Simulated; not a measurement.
The gradient vanishes at this geometry of WH5.

```xyz
6

W      0.0000     0.0000     0.0000
H      1.7580     0.0000     0.0000
H      0.5433     1.6720     0.0000
H     -1.4223     1.0333     0.0000
H     -1.4223    -1.0333     0.0000
H      0.5433    -1.6720     0.0000
```
Charge 0, spin multiplicity 2.

**Question.** Minimum or saddle, according to CAM-B3LYP/def2-TZVP with def2 ECPs, unrestricted?

**Answer.** Saddle of order 3, 1434i, 1335i, 1335i cm⁻¹. Harmonic wavenumbers (cm⁻¹): 1434i, 1335i, 1335i, 628, 628, 925 (the lowest ones). The lowest imaginary mode moves mainly H2, H3, H4, H5, H6. Stepping along it and relaxing lowers the energy by 52.4 kcal/mol: the bonds are kept, in a shape that is five-coordinate with largest angles of 120° and 120° (that point against this one: H–W 1.68 against 1.76 Å; sorted bond angles differing by up to 24°), and the point group is then C5v (minimum). Another start of this set ends 12.4 kcal/mol lower than the final point (five-coordinate with largest angles of 124° and 122°; that end against this one: sorted bond angles differing by up to 40°; C2v). At the final point <S²> = 0.76. Spin–orbit coupling is left out, which matters for heavy atoms. The multiplicity was held at 2; other spin states were not compared, and one may lie lower.
